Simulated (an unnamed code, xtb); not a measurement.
# Two isomers of C4H10Si2

We compare I, `[SiH3]/C=C/C=C/[SiH3]`, a singlet, with II, `C=C([SiH3])/C=C/[SiH3]`, a singlet. Both are isolated molecules in the gas phase, relaxed with B3LYP-D3(BJ)/def2-SVP; the shapes shown needn't be the lowest conformers.

I (Å):

```tsv
atom	x (Å)	y (Å)	z (Å)
C	-1.5999	-0.1486	-1.5377
C	-0.5951	-0.5954	-0.7533
C	0.1579	0.2362	0.1767
C	1.1624	-0.2106	0.9615
Si	-2.5593	-1.2250	-2.7267
Si	2.1207	0.8660	2.1514
H	-2.4291	-0.7192	-4.1264
H	-2.0330	-2.6191	-2.6562
H	-4.0137	-1.2293	-2.3856
H	-1.8614	0.9165	-1.4637
H	-0.3000	-1.6523	-0.7943
H	-0.1372	1.2931	0.2177
H	1.4240	-1.2756	0.8877
H	1.5938	2.2598	2.0808
H	1.9896	0.3598	3.5508
H	3.5754	0.8711	1.8114
```

II (Å):

```xyz
16

C    -1.1681   -2.5038   -0.5338
C    -0.6539   -1.2791   -0.7760
C    -0.3226   -0.3916    0.3457
C     0.1958    0.8512    0.2512
Si   -0.3678   -0.7245   -2.5599
Si    0.5952    1.9290    1.7242
H    -1.3455   -2.8540    0.4905
H    -1.4293   -3.1976   -1.3377
H    -0.7948   -1.8281   -3.4654
H    -1.1562    0.5037   -2.8703
H     1.0726   -0.4170   -2.7993
H    -0.5272   -0.8066    1.3431
H     0.3973    1.2583   -0.7493
H     2.0470    2.2808    1.7499
H     0.2452    1.1956    2.9754
H    -0.1734    3.2091    1.6725
```

Energies in hartree; the thermal terms are from GFN2-xTB frequencies at re-optimised GFN2-xTB minima (ideal gas, soft modes damped towards free rotors, one conformer each, 298.15 K, 1 atm) and include the zero-point energy:

```
                              I           II
E, CCSD(T)/def2-SVP  −735.665317  −735.663158
    E, MP2/def2-SVP  −735.554294  −735.552128
  E, MP2/def2-TZVPP  −736.094531  −736.092836
  zero-point energy     0.110965     0.111025
       H(298 K) − E     0.121965     0.121771
       G(298 K) − E     0.076448     0.076385
```

Correct the CCSD(T) difference for the basis set by the MP2 change, then work out ΔE, ΔE₀, ΔH and ΔG for I → II in kJ/mol (1 Eh = 2625.50 kJ/mol) and the equilibrium ratio [II]/[I].

1. Differences II − I: CCSD(T) +0.002159, MP2 in the small set +0.002166, MP2 in the large set +0.001695 Eh.
2. ΔE = +0.002159 + (+0.001695 − (+0.002166)) = +0.001688 Eh = +4.43 kJ/mol.
3. ΔE₀ = ΔE + ΔZPE = +0.001688 + (+0.000060) Eh = +4.59 kJ/mol.
4. ΔH = ΔE + (−0.000194) Eh = +3.92 kJ/mol.
5. ΔG = ΔE + (−0.000063) Eh = +4.27 kJ/mol, so ΔS = (ΔH − ΔG)/T = −1.2 J/(mol K).
6. kT = 0.9442 mEh, so K = [II]/[I] = exp(−ΔG/kT) = exp(−1.72) ≈ 0.18.

Structure I is favoured at this temperature. An error of 4 kJ/mol in ΔG would change K by a factor of 5. Mirror images and further conformers aren't counted.

As drawn, both hold the same kinds of bond in the same numbers.

Other levels gave ΔE = +6.0 (GFN2-xTB); +10.8 (HF/STO-3G, GFN2-xTB geometries); +8.1 (r2SCAN-D4/def2-SVP, GFN2-xTB geometries); +6.5 (B3LYP-D3(BJ)/def2-SVP); +12.0 (HF/def2-SVP); +5.7 (MP2/def2-SVP); +5.7 (CCSD(T)/def2-SVP) kJ/mol. The correlated steps freeze 14 core orbitals. Programs: unnamed code, xtb 6.7.1.

Wall times with 16 atoms in the input: unnamed code (10 runs), 0.18 to 14 s each. They ran on 2 threads of Intel Xeon 6975P-C (Granite Rapids). Each time covers all that its run computed. The hosts were shared, and the unnamed code was a development build.
